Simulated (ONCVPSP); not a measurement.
## protactinium: one change to an ONCV potential, before and after

protactinium (Pa), optimised norm-conserving Vanderbilt (ONCV), made with ONCVPSP 4.0.1 (LDA (Perdew-Zunger), scalar-relativistic). Core [Xe] 4f14 5d10, reference 5f2 6s2 6p6 6d1 7s2. Waves: 6s+7s: rc 2.80 bohr, ncon 4, nbas 7, qcut 3.9 1/bohr, 2 projectors; 6p: rc 2.25 bohr, ncon 3, nbas 6, qcut 6.4 1/bohr, 2 projectors, debl 0.5 Ha; 6d: rc 3.10 bohr, ncon 4, nbas 8, qcut 3.2 1/bohr, 2 projectors, debl 2.8 Ha; 5f: rc 1.80 bohr, ncon 4, nbas 8, qcut 9.1 1/bohr, 2 projectors, debl 2.8 Ha. Local part: polynomial inside 1.25 bohr (lpopt 5, dvloc0 1 Ha). Core correction: polynomial model core, fcfact 0.15.

In the p channel the program set the typed energies aside and used -0.828, 0.250 Ha.

Change: all radii but the core radius scaled by about 1.32 (s 3.70, p 2.96, d 4.10, f 2.38 bohr); local potential polynomial inside 1.64 bohr (lpopt 5, dvloc0 1 Ha).

Cutoffs: the cutoffs (Ha) at which the residual kinetic energy of the hardest occupied pseudo-wave falls to 1 and 0.1 mHa per electron; they do not see the model core or the augmentation charge, which bear on the density cutoff. Errors are all-electron minus pseudo energies relative to the spin-unpolarised reference configuration.

Question: What does the change do?

Answer: The potential gets softer (33 Ha and 37 Ha → 26 Ha and 30 Ha); the bound ghost in s disappears; the lowest positive-energy flag moves from p at 3.2 eV to s at 15.5 eV; of the 3 tests that both files solve, the error grows in 3 and shrinks in 0 by more than 15 % and 0.3 meV (median size 17.0 → 29.7 meV). A larger radius leaves more room for a smooth pseudo-wave, so fewer plane waves are needed. More of the atom is replaced by a form fitted at one configuration, so other configurations suffer.

| quantity | base | changed |
| --- | --- | --- |
| cutoff, loose | 33 Ha | 26 Ha |
| cutoff, tight | 37 Ha | 30 Ha |
| loose cutoff by channel | s 5.2 Ha, p 13 Ha, d 4.2 Ha, f 33 Ha | s 3.6 Ha, p 6.5 Ha, d 3.6 Ha, f 26 Ha |
| bound ghosts | s | none |
| GHOST(+) flags under 300 eV | p at 3.2 eV, d at 102.3 eV | s at 15.5 eV, p at 102.4 eV |
| tests with a reliable result | 3 of 4 | 3 of 4 |
| error for 5f2 6s2 6p6 6d1 7s1, meV [ΔE 6.81 eV] | -4.7 | -6.1 |
| error for 5f2 6s2 6p6 6d1 7s0, meV [ΔE 18.92 eV] | -17 | -30 |
| error for 5f1 6s2 6p6 6d2 7s1, meV [ΔE 8.29 eV] | -21 | +56 |
| rms error of d²Exc/dni dnj with the model core, mHa | 1.48 | 1.72 |

 A true bound ghost makes a file unfit for plane-wave use even where its test errors are small: the radial tests pick states by their node count and pass the ghost by.

Run times: of two timed runs behind this, the shorter took 4.9 s of wall time and the longer 6 s, on one thread (processor not recorded).
